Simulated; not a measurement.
CH4F2NSi (`[CH2][Si](N)(F)F`) radical from Hartree–Fock to CCSD(T)

```xyz
9

C     1.306    0.265   -0.789
Si   -0.443    0.164   -0.286
N    -0.632   -0.613    1.200
F    -1.026    1.646   -0.342
F    -1.341   -0.647   -1.318
H     2.002   -0.553   -0.637
H     1.717    1.135   -1.291
H    -0.072   -0.371    1.999
H    -1.511   -1.025    1.465
```

Charge 0, multiplicity 2. All single points use the PBE0-D4/def2-TZVP geometry. It is one conformer, not always the lowest. Frozen core, unrestricted reference. CBS rows extrapolate triple and quadruple zeta; past MP2 they add the triple-zeta difference.

| basis | HF (Eh) | MP2 corr. | CCSD corr. | (T) | CCSD(T) total |
| --- | --- | --- | --- | --- | --- |
| def2-SVP | -582.26888 | -0.73895 | -0.77411 | ? | ? |
| def2-TZVPP | -582.75926 | ? | ? | -0.03131 | ? |
| def2-QZVPP | -582.78322 | ? | – | – | – |
| CBS(def2) | -582.78652 | -1.11054 | -1.13850 | as TZ | -583.95633 |

Problem. Fill in the withheld values. (Estimate.)

Solution. The program gave: def2-SVP (T): -0.01450; def2-SVP CCSD(T) total: -583.05749; def2-TZVPP MP2 corr.: -0.96404; def2-TZVPP CCSD corr.: -0.99200; def2-TZVPP CCSD(T) total: -583.78257; def2-QZVPP MP2 corr.: -1.04820.

Wall-clock times of runs on this molecule (9 atoms): PBE0-D4/def2-SVP single point, 0.95 s; PBE0-D4/def2-TZVPP single point, 2.5 s; PBE0-D4/def2-QZVPP single point, 8 s; MP2/def2-QZVPP single point, 13 s; PBE0-D4/def2-TZVP vibrational analysis, 77 s; CCSD(T)/def2-TZVPP single point, 5 min. They ran on 4 threads (processor not recorded). The program was a development build.
